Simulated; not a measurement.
Effect of the nuclear size on neutral meitnerium, [Rn] 5f14 6d7 7s2. Calculated with a radial shooting solver on a logarithmic mesh with Libxc functionals: Dirac Kohn-Sham, LDA (Slater exchange, Perdew-Wang correlation), spin-unpolarised, spherical densities, finite nucleus; open shells are shared between the two j in proportion to 2j + 1; Fermi nuclear charge, rms radius 6.02 fm. The rms radius is varied about that value; shifts are against it.

rms radius (fm)  total energy shift (eV)  density at nucleus (e/bohr^3)  1s1/2 shift (meV)  2s1/2 shift (meV)  6s1/2 shift (meV)  6p1/2 shift (meV)  7s1/2 shift (meV)  6d5/2 shift (meV)  7p1/2 (empty) shift (meV)
5.1287                              -549                      3.056e+07            -199000             -40800               -185              -18.3              -17.4               7.59                       1.30
5.5741                              -276                      2.844e+07             -99900             -20500              -93.1              -9.24              -8.76               3.82                      0.654
6.0196                                 0                      2.662e+07              0.000              0.000              0.000              0.000              0.000              0.000                      0.000
6.2965                               173                      2.561e+07              62700              12800               58.3               5.82               5.48              -2.39                     -0.409
7.4824                               927                      2.205e+07             335000              68600                311               31.4               29.3              -12.8                      -2.18

Slopes of the eigenvalues against <r^2> in GHz/fm^2, as finite differences over the two radii next to the reference (eigenvalue slopes, not the field-shift constants of lines): 1s1/2 4580000, 2s1/2 941000, 6s1/2 4270, 6p1/2 425, 7s1/2 402, 6d5/2 -175, 7p1/2 (empty) -30.0.

Run times: 5 timed runs behind this needed 0.24 to 0.25 s of wall time each (median 0.24 s), on one thread (processor not recorded).
